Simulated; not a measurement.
Consider the substitution at a C–C bond: `CC1(F)BO1` + `[SiH3]O[Si]S` → `CS[Si]O[SiH3]` + `FC1BO1`.

Isolated molecules relaxed with PBE0-D4/def2-TZVP; ΔE leaves out vibrations. CCSD(T)/CBS is the MP2 limit (def2-TZVPP, def2-QZVPP) plus CCSD(T) − MP2 in def2-TZVPP, frozen cores. This one scheme is used for every species. Functionals use def2-TZVPP. Each species was taken in one conformer, which may not be the lowest.

`CC1(F)BO1`:

Z-matrix (Å, degrees):
```
C
C 1 1.488
H 1 1.093 2 110.0
H 1 1.090 2 110.6 3 -120.7
H 1 1.091 2 109.6 3 119.4
F 2 1.363 1 110.8 3 -56.9
B 2 1.511 1 130.8 3 131.8
O 2 1.464 1 115.4 3 69.4
H 7 1.183 2 161.4 1 89.5
```

`[SiH3]O[Si]S`:

```xyz
8

Si    0.373   -1.385    0.079
O     0.032    0.217   -0.104
Si    0.462    1.534   -0.998
S    -0.848    3.021   -0.139
H    -0.863   -2.163   -0.174
H     1.432   -1.799   -0.877
H     0.836   -1.612    1.469
H    -1.425    2.188    0.745
```

`CS[Si]O[SiH3]`:

Cartesian coordinates in Å:
```
C 0.562 1.021 -1.907
S 0.735 -0.739 -2.299
Si 0.226 -1.874 -0.558
O -0.146 -0.683 0.528
Si -0.634 -0.506 2.091
H 0.222 1.147 -0.881
H -0.160 1.460 -2.594
H 1.529 1.505 -2.040
H 0.397 0.269 2.824
H -0.812 -1.835 2.732
H -1.919 0.233 2.104
```

`FC1BO1`:

```xyz
6

F    -0.936   -0.806    1.189
C    -0.513   -0.343   -0.010
B     0.853    0.281   -0.152
O    -0.207    1.078    0.020
H    -1.221   -0.611   -0.788
H     2.024    0.401   -0.259
```

```
             level  ΔE (kcal/mol)  difference from CCSD(T)/CBS
       LDA (SPW92)            9.5                          0.9
          BHLYP-D4            8.6                          0.0
               PBE            8.0                         -0.6
RPA@PBE/def2-TZVPP            8.8                          0.2
     HF/def2-TZVPP           10.1                          1.5
   CCSD/def2-TZVPP            9.5                          0.9
CCSD(T)/def2-TZVPP            9.0                          0.4
SCS-MP2/def2-QZVPP            8.4                         -0.2
      HF/CBS(def2)           10.1                          1.5
    CCSD/CBS(def2)            9.1                          0.5
       CCSD(T)/CBS            8.6                            0
```

**Question.** What do rigid-rotor, harmonic-oscillator terms from PBE0-D4/def2-TZVP frequencies (298.15 K, 1 bar) make of the CCSD(T)/CBS value? (Estimate.)

**Answer.** The program gave: ΔZPE = +1.4 kcal/mol, ΔH = +10.3 kcal/mol, ΔS = 12 J/(mol·K), ΔG = +9.4 kcal/mol. Modes under 50 cm⁻¹ make the entropy rough.

Largest T1 diagnostic among the species: 0.016.

In def2-TZVPP, CCSD(T) changes the Hartree–Fock value by −1.1 kcal/mol (the triples alone add −0.5 kcal/mol) and MP2 changes it by −1.5 kcal/mol. Leaving LDA and LC-ωPBE aside and taking each functional with its dispersion term where it has one, the values, not all of them listed here, spread over 2.6 kcal/mol, from revPBE-D4 to B97M-V. LDA lies +1.5 kcal/mol from PBE without D4. The D4 term adds −0.9 kcal/mol with B3LYP and −0.5 kcal/mol with PBE0; it sums over pairs of atoms, weighted by their polarisabilities, and B3LYP, whose exchange is more repulsive, gets the larger term.

B3LYP here is the variant with VWN-RPA as its local correlation; programs differ in this.

CCSD(T)/CBS has its own doubt, a few kJ/mol and more with outer-core shells, so smaller differences from it don't rank the levels.

Wall-clock times of runs on species here (6 to 11 atoms): revPBE-D4/def2-TZVPP single point (4 runs), 1.3 to 2.5 s each on 2 to 4 threads; PBE0-D4/def2-TZVPP single point (4 runs), 1.6 to 3.3 s each on 2 to 4 threads; BHLYP-D4/def2-TZVPP single point (4 runs), 1.8 to 4 s each on 2 to 4 threads; CCSD(T)/def2-QZVPP single point, 8 s on one NVIDIA H100 GPU, with 2 threads; PBE0-D4/def2-TZVP relaxation (4 runs), 15 s to 1.9 min each on 2 to 4 threads; PBE0-D4/def2-TZVP vibrational analysis (4 runs), 50 s to 2.5 min each on 2 to 4 threads. They ran on various AMD EPYC, Arm Neoverse and Intel Xeon processors. The hosts and some GPUs were shared with other jobs. The program was a development build.
